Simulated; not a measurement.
Values are calculated unless marked as measured or tabulated.
Rb34+, 3 electrons, occupied as [He] 3d1 (not the ground configuration). Code: a radial shooting solver on a logarithmic mesh with Libxc functionals. Model: Dirac Kohn-Sham, PBE, spin-unpolarised, spherical densities, finite nucleus; open shells fill j = l - 1/2 first; Fermi nuclear charge, rms radius 4.2036 fm.

Normalised radial functions P(r) = r R(r) (large component), r in bohr:

r,2s1/2,2p1/2
0.004309,0.6186,0.0414
0.004781,0.6710,0.0491
0.005305,0.7264,0.0582
0.005886,0.7844,0.0691
0.006531,0.8448,0.0820
0.007247,0.9070,0.0975
0.008042,0.9704,0.1158
0.008923,1.0342,0.1376
0.009981,1.1021,0.1655
0.01107,1.1629,0.1964
0.01229,1.2199,0.2327
0.01363,1.2711,0.2754
0.01513,1.3140,0.3254
0.01679,1.3461,0.3837
0.01863,1.3642,0.4512
0.02067,1.3649,0.5291
0.02293,1.3445,0.6183
0.02545,1.2990,0.7198
0.02824,1.2246,0.8343
0.03133,1.1174,0.9622
0.03477,0.9741,1.1034
0.03889,0.7766,1.2697
0.04315,0.5516,1.4359
0.04788,0.2870,1.6108
0.05312,-0.0147,1.7909
0.05895,-0.3482,1.9715
0.06541,-0.7054,2.1463
0.07258,-1.0749,2.3079
0.08053,-1.4422,2.4477
0.08936,-1.7901,2.5566
0.09915,-2.0999,2.6252
0.11,-2.3522,2.6450
0.1221,-2.5291,2.6091
0.1355,-2.6166,2.5137
0.1515,-2.6039,2.3472
0.1681,-2.4926,2.1385
0.1865,-2.2935,1.8873
0.207,-2.0235,1.6073
0.2297,-1.7066,1.3156
0.2548,-1.3708,1.0304
0.2828,-1.0443,0.7684
0.3138,-0.7508,0.5428
0.3482,-0.5066,0.3610
0.3863,-0.3189,0.2246
0.4286,-0.1860,0.1298
0.4756,-0.0997,0.0691
0.532,-0.0459,0.0316
0.5903,-0.0200,0.0138
0.655,-0.0078,0.0054
0.7268,-0.0027,0.0018
0.8064,-0.0008,0.0005
0.8948,-0.0002,0.0001
0.9929,0.0000,0.0000

2s1/2 (empty): eigenvalue -4327.9 eV, 1 radial node at r = 0.0529 bohr, <r> = 0.163 bohr, 90 % of the charge inside 0.250 bohr. 2p1/2 (empty): eigenvalue -4265.0 eV, 0 radial nodes, <r> = 0.137 bohr, 90 % of the charge inside 0.220 bohr.

The run behind this took 0.04 s (wall time) on one thread of Arm Neoverse V2. The host was shared with other jobs.
